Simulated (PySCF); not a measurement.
Species: C₆H₄ClNO₂.
SMILES with atom numbers: `[O:1]=[N+:2]([O-:3])[c:4]1[cH:5][cH:6][cH:7][cH:8][c:9]1[Cl:10]` (hydrogens: H11 on C5; H12 on C6; H13 on C7; H14 on C8)
Bond orders are those of one Lewis drawing.

Method: PBE0-D3(BJ)/def2-SVP geometry optimisation, gas phase (PySCF 2.14.0); density fitting, grid level 1; the optimiser is geomeTRIC in internal coordinates, started from a GFN2-xTB structure.

Step 0: E = -24361.1492 eV
```
atom  x, y, z in Å  |  force x, y, z in eV/Å
O1      3.9940    0.5455   -0.9391   -0.010  -0.062  -0.074
N2      3.2037   -0.2739   -0.5340    0.664  -0.195  -0.055
O3      3.4857   -1.4067   -0.2073    0.011  -0.127   0.063
C4      1.8096    0.0976   -0.4461   -0.479   0.024  -0.005
C5      0.8743   -0.9309   -0.5285    0.154   0.075  -0.022
C6     -0.4755   -0.6544   -0.4747    0.030   0.116  -0.001
C7     -0.8983    0.6588   -0.3223    0.075  -0.075   0.003
C8      0.0230    1.6836   -0.2186    0.084  -0.037  -0.014
C9      1.3872    1.4194   -0.2851    0.368   0.176   0.004
Cl10    2.4904    2.7260   -0.1171   -0.185   0.227   0.073
H11     1.2382   -1.9413   -0.6409    0.172  -0.349  -0.019
H12    -1.1940   -1.4548   -0.5492   -0.317  -0.375  -0.044
H13    -1.9524    0.8852   -0.2783   -0.473   0.127   0.028
H14    -0.3030    2.7022   -0.0838   -0.094   0.475   0.062
```

Step 1: E = -24361.1863 eV
```
atom  x, y, z in Å  |  force x, y, z in eV/Å
O1      3.9728    0.4670   -1.1099    0.081   0.069  -0.002
N2      3.2262   -0.2894   -0.5409   -0.252   0.051   0.003
O3      3.5228   -1.3653   -0.0719    0.064  -0.016   0.007
C4      1.8086    0.0995   -0.4403    0.158  -0.012  -0.007
C5      0.8787   -0.9324   -0.5378   -0.007  -0.053   0.007
C6     -0.4804   -0.6551   -0.4933   -0.030  -0.084  -0.012
C7     -0.9052    0.6617   -0.3286   -0.086   0.032   0.004
C8      0.0223    1.6892   -0.2077   -0.005   0.061   0.009
C9      1.3936    1.4261   -0.2680   -0.063   0.070   0.024
Cl10    2.4662    2.7551   -0.0534    0.070  -0.117  -0.038
H11     1.2552   -1.9506   -0.6468   -0.008   0.015   0.006
H12    -1.2056   -1.4672   -0.5828    0.025   0.029   0.003
H13    -1.9722    0.8959   -0.2847    0.037  -0.009  -0.003
H14    -0.3005    2.7218   -0.0586    0.015  -0.036   0.000
```

**Question.** Estimate the geometry and energy of step 2. (The exact step hangs on the optimiser's Hessian estimate; all steps are aligned on step 1, rigid shifts and turns removed.)

**Answer.** E = -24361.1812 eV, largest force 0.204 eV/Å
```
atom  x, y, z in Å  |  force x, y, z in eV/Å
O1      3.9653    0.5146   -1.0820   -0.019  -0.012  -0.106
N2      3.2276   -0.2719   -0.5409    0.040  -0.041   0.086
O3      3.5605   -1.3398   -0.0771   -0.142  -0.108   0.001
C4      1.8042    0.0817   -0.4422    0.014   0.040  -0.048
C5      0.8674   -0.9454   -0.5376    0.114  -0.032   0.013
C6     -0.4899   -0.6554   -0.4934   -0.001  -0.026   0.002
C7     -0.9092    0.6648   -0.3282   -0.008   0.021   0.006
C8      0.0225    1.6899   -0.2060    0.037  -0.112  -0.009
C9      1.3898    1.4068   -0.2698    0.021   0.203   0.011
Cl10    2.4932    2.7114   -0.0748   -0.058   0.099   0.044
H11     1.2357   -1.9662   -0.6453    0.002  -0.016  -0.003
H12    -1.2200   -1.4617   -0.5837   -0.002   0.000   0.002
H13    -1.9742    0.9030   -0.2862   -0.004  -0.010  -0.001
H14    -0.2901    2.7245   -0.0574    0.007  -0.008   0.001
```

The energy changes by +0.0051 eV. The first-order estimate −F·Δx gives -0.0125 eV and the mean of the old and new forces, exact on a quadratic surface, +0.0059 eV. The step makes an angle of 73° with the force vector and moves no atom by more than 0.056 Å. The energy falls at the start of this step and ends higher, so the step passed the lowest point of its straight line.

The cost below is that of the whole optimisation. Hardware: AMD EPYC 9R45, one thread, no GPU, shared host with 96 logical CPUs at a one-minute load of 63. Cost: 83 s of wall time, 0.69 GiB resident at most.
